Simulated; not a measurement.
Series CuX(py): binding per atom (eV) at several levels, gas phase, relaxed structures. Binding counts from free atoms in the multiplicity of their measured ground term, without zero-point energy. Names give formal oxidation states. The structures are stationary points that may keep the symmetry of their start. Remarks come from the PBE and PBE0 runs and from stability tests at other levels; not every state was tested.

```csv
species,state,geometry,PBE-D4/def2-SVP,PBE-D4/def2-TZVP,r2SCAN-D4/def2-TZVP,PBE0-D4/def2-SVP,PBE0-D4/def2-TZVP,remarks
Cu(py)(NCS) (C6H5CuN2S),singlet,r2SCAN-D4/def2-SVP,5.08,4.98,4.79,4.90,4.81,restricted SCF unstable in HF
Cu(py)(CF3) (C6H5CuF3N),singlet,PBE-D4/def2-SVP,4.89,4.78,4.61,4.71,4.61,restricted SCF unstable in HF
Cu(py)(OtBu) (C9H14CuNO),singlet,PBE-D4/def2-SVP,4.61,4.54,4.42,4.50,4.43,restricted SCF unstable in HF
```

Q: Estimate the rows for Cu(py)(NH2) (C5H7CuN2) (singlet, B3LYP-D4/def2-SVP geometry).

A: 
```tsv
species	state	geometry	PBE-D4/def2-SVP	PBE-D4/def2-TZVP	r2SCAN-D4/def2-TZVP	PBE0-D4/def2-SVP	PBE0-D4/def2-TZVP	remarks
Cu(py)(NH2) (C5H7CuN2)	singlet	B3LYP-D4/def2-SVP	4.65	4.58	4.42	4.50	4.44	restricted SCF unstable in HF
```

Cost: 48 timed runs behind this (inputs of 15 to 26 atoms) took 3.4 s to 1.9 min of wall time each (median 13 s), on 2 to 4 threads of AMD EPYC 7R13 or Arm Neoverse V1, plus one NVIDIA H100 GPU for 30 of the runs. The hosts and some GPUs were shared with other jobs. The program was a development build.
